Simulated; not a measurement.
Input file for CH$_{4}$BNSSi, SMILES `B[SiH2]SC#N`:

```yaml
crystal:
  periodic: [false, false, false]
  atoms:
    - {symbol: B, position_ang: [-1.214485, 0.442211, 0.270679]}
    - {symbol: Si, position_ang: [0.182013, -0.606064, 1.145290]}
    - {symbol: S, position_ang: [-0.143600, -0.677616, -1.123998]}
    - {symbol: C, position_ang: [1.093863, 0.373198, -1.579732]}
    - {symbol: N, position_ang: [1.936353, 1.077598, -1.934266]}
    - {symbol: H, position_ang: [-2.296867, -0.066080, 0.240951]}
    - {symbol: H, position_ang: [-1.051661, 1.600839, 0.048484]}
    - {symbol: H, position_ang: [-0.007149, -2.006808, 1.595294]}
    - {symbol: H, position_ang: [1.590033, -0.183479, 1.320199]}
basis:
  gaussian: {orbitals: def2-SVP}
correlation: {method: ccsd_t}
```

```sh
$ dft run in.yaml --threads 2 --pin off --events-out ev --progress --plain --max-ram 4352MiB
```

Log, shortened:

```
Functional definition: HF
964 factors; integrals over basis functions are off by at most 1.0e-3 eV
mean field evaluation 1: about -21912.4409 eV, gradient 3.8e1 eV
mean field evaluation 2: about -21912.5536 eV, gradient 3.8e1 eV
mean field evaluation 4: about -21916.8235 eV, gradient 4.1e0 eV
mean field evaluation 8: about -21916.9243 eV, gradient 3.9e-1 eV
mean field evaluation 16: about -21916.7026 eV, gradient 4.1e0 eV
mean field -21916.92535680 eV, -805.4321510370 hartree, gradient 3.1e-6 eV, S^2 0.000000; 0 other end points of the search recorded, 0 dependent functions left out
13 core orbitals not correlated: weight in the atoms' cores, before any rotation towards them, 1.000 or more for the frozen orbitals, at most 0.000 for the correlated occupied ones
reference -21916.92535680 eV, -805.4321510370 hartree; 13, 13 occupied and 72, 72 virtual orbitals, 964 factors
second order -16.45399362 eV of doubles, -0.00000000 eV of singles
cycle   1  -16.91769946 eV  change   -4.6e-1 eV  update   1.2e-1
cycle   2  -17.53713875 eV  change   -6.2e-1 eV  update   3.6e-2
cycle   3  -17.66269946 eV  change   -1.3e-1 eV  update   1.7e-2
cycle   4  -17.66306432 eV  change   -3.6e-4 eV  update   5.0e-3
cycle   5  -17.66586852 eV  change   -2.8e-3 eV  update   2.2e-3
cycle   6  -17.66589917 eV  change   -3.1e-5 eV  update   5.8e-4
cycle   7  -17.66583376 eV  change    6.5e-5 eV  update   2.3e-4
cycle   8  -17.66591558 eV  change   -8.2e-5 eV  update   9.5e-5
cycle   9  -17.66589264 eV  change    2.3e-5 eV  update   3.7e-5
cycle  10  -17.66586025 eV  change    3.2e-5 eV  update   1.4e-5
perturbative correction -0.72474078 eV, -0.0266337326 hartree
Total energy: -21935.31595784 eV, -806.1079931594 hartree
```

Hardware: 2 threads of an Arm Neoverse V1 on a shared host. Wall time 4.8 s, peak host memory 0.36 GiB.

MP2 recovers 89.5 % of the CCSD(T) correlation energy and the triples give 3.9 %; T1 = 0.0144.
